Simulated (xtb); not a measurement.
xtb input (GFN2-xTB):

```bash
xtb mol.xyz --gfn 2 --ohess tight --chrg -1 --uhf 1
```
mol.xyz:
```
2

Tl    -0.81313689    -0.72350837    -0.77540241
Cl     0.76840201     0.71427448     0.73456799
```

End of the output:

```
   ------------------------------------------------------------------------
       1    207.01    -0.61714 ( 99.66%)    -0.63551 (  0.34%)    -0.61720
   ------------------------------------------------------------------------

   temp. (K)  partition function   enthalpy   heat capacity  entropy
                                   cal/mol     cal/K/mol   cal/K/mol   J/K/mol
 298.15  VIB   1.58                  345.033      1.827      2.070
         ROT  0.280E+04              592.502      1.987     17.760
         INT  0.443E+04              937.534      3.814     19.830
         TR   0.359E+28             1481.254      4.968     42.306
         TOT                        2418.7881     8.7825    62.1360   259.9772

       T/K    H(0)-H(T)+PV         H(T)/Eh          T*S/Eh         G(T)/Eh
   ------------------------------------------------------------------------
    298.15    0.385458E-02    0.432618E-02    0.295228E-01   -0.251967E-01
   ------------------------------------------------------------------------

         :::::::::::::::::::::::::::::::::::::::::::::::::::::
         ::                  THERMODYNAMIC                  ::
         :::::::::::::::::::::::::::::::::::::::::::::::::::::
         :: total free energy          -6.306352999169 Eh   ::
         ::.................................................::
         :: total energy               -6.281156339352 Eh   ::
         :: zero point energy           0.000471596939 Eh   ::
         :: G(RRHO) w/o ZPVE           -0.025668256756 Eh   ::
         :: G(RRHO) contrib.           -0.025196659816 Eh   ::
         :::::::::::::::::::::::::::::::::::::::::::::::::::::
Note: The following floating-point exceptions are signalling: IEEE_UNDERFLOW_FLAG IEEE_DENORMAL
normal termination of xtb

optimized geometry written to: xtbopt.xyz

           -------------------------------------------------
          | TOTAL ENERGY               -6.281156339352 Eh   |
          | TOTAL ENTHALPY             -6.276830158237 Eh   |
          | TOTAL FREE ENERGY          -6.306352999169 Eh   |
          | GRADIENT NORM               0.000200477239 Eh/α |
          | HOMO-LUMO GAP               0.000000000020 eV   |
           -------------------------------------------------

------------------------------------------------------------------------
------------------------------------------------------------------------
 total:
 SCF:
 ANC optimizer:
 analytical hessian:
```
